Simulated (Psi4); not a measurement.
ClLi, charge +1, doublet, at a GFN2-xTB geometry (such geometries of metal compounds can be far from the true shape) (a state made from the parent by changing its charge; the spin is typed, not shown lowest).

Input for Psi4:
```
memory 2 GB

molecule {
1 2
  Li   -0.00000000   -0.00000000   -1.95078436
  Cl    0.00000000    0.00000000    0.34425606
}

set basis def2-svp
set reference uks

energy('pbe')
print_variables()
```

**Question.** What does this run give for the nuclear repulsion energy, number of basis functions?

**Answer.** 
```
Item                           Result
-------------------------  ----------
nuclear repulsion energy   11.7593 Eh
number of basis functions          27
```

Both values are fixed by the nuclei, their positions and the basis set, and don't depend on the state on which the SCF converges.
